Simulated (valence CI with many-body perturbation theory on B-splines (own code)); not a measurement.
## Energy levels of Rn⁶⁴⁺

Method: relativistic CI+MBPT: four valence electrons over a frozen Dirac-Fock core [Ar], radial functions for each j: 7 s, 7 p, 8 d, 6 f, 4 g, 1 h, with the one-electron correlation potential Σ1 (screened to all orders), the two-electron term Σ2, the three-electron term Σ3, Breit, model QED; selected single and double excitations, second order for the rest, scaled by the run's own slope (own B-spline code, finite nucleus).

No measured spectrum was set against this ion. As an estimate, large intervals hold to a few tenths of a per cent, small ones and those within an open d or f shell to about a per cent. The list stops below the first excitations out of the core. Only levels of the ground parity were solved; by the run's estimate the other parity begins above the list, which can be wrong where configurations are misplaced.

Levels 1 to 10 of 10, with energies above the lowest level, (3d3/2^4) J=0. "Leading %" is the weight of the configuration and term that name the level; weights of strongly mixed levels are sums over their largest components and can fall short, so below about 35 % the name and the second component can differ from the true leading terms, or belong to a minority configuration. In the jj column 3d3/2^4 stands for four electrons in 3d with j = 3/2. Lifetimes count E1, E2, E3, M1 and M2 decay at the calculated energies, and are blank where another channel may lead or the interval is too uncertain; long ones can be off by a factor of two.

| No. | Configuration | Term | J | E (cm⁻¹) | Leading % | Leading jj | Lifetime |
| --- | --- | --- | --- | --- | --- | --- | --- |
| 1 | 3d4 | 3P | 0 | 0 | 61 | 3d3/2^4 (100 %) |  |
| 2 | 3d4 | 5D | 1 | 1109700 | 53 | 3d3/2^3 3d5/2 (100 %) | 31.8 ns |
| 3 | 3d4 | 3F | 4 | 1218600 | 27 | 3d3/2^3 3d5/2 (100 %) |  |
| 4 | 3d4 | 5D | 2 | 1264400 | 25 | 3d3/2^3 3d5/2 (98 %) | 19.8 μs |
| 5 | 3d4 | 3F | 3 | 1293800 | 32 | 3d3/2^3 3d5/2 (99 %) |  |
| 6 | 3d4 | 5D | 2 | 2298600 | 60 | 3d3/2^2 3d5/2^2 (99 %) | 19.3 ns |
| 7 | 3d4 | 5D | 0 | 2303700 | 68 | 3d3/2^2 3d5/2^2 (99 %) | 14.6 ns |
| 8 | 3d4 | 3H | 4 | 2326300 | 40 | 3d3/2^2 3d5/2^2 (100 %) | 31.5 ns |
| 9 | 3d4 | 5D | 3 | 2349700 | 48 | 3d3/2^2 3d5/2^2 (98 %) | 32.1 ns |
| 10 | 3d4 | 3H | 5 | 2374900 | 66 | 3d3/2^2 3d5/2^2 (100 %) | 67.4 ns |

The ionisation energy to 3d3 2D_3/2 of the next ion comes out as 7284.2 eV (NIST: 7283 ± 24 eV (theoretical)). All 10 levels together are meant to be complete up to 2383900 cm⁻¹.

Run time: the calculation behind this needed 24 s (wall time) on one thread of Intel Xeon Platinum 8488C (Sapphire Rapids). The host was shared with other jobs, which can slow a run.
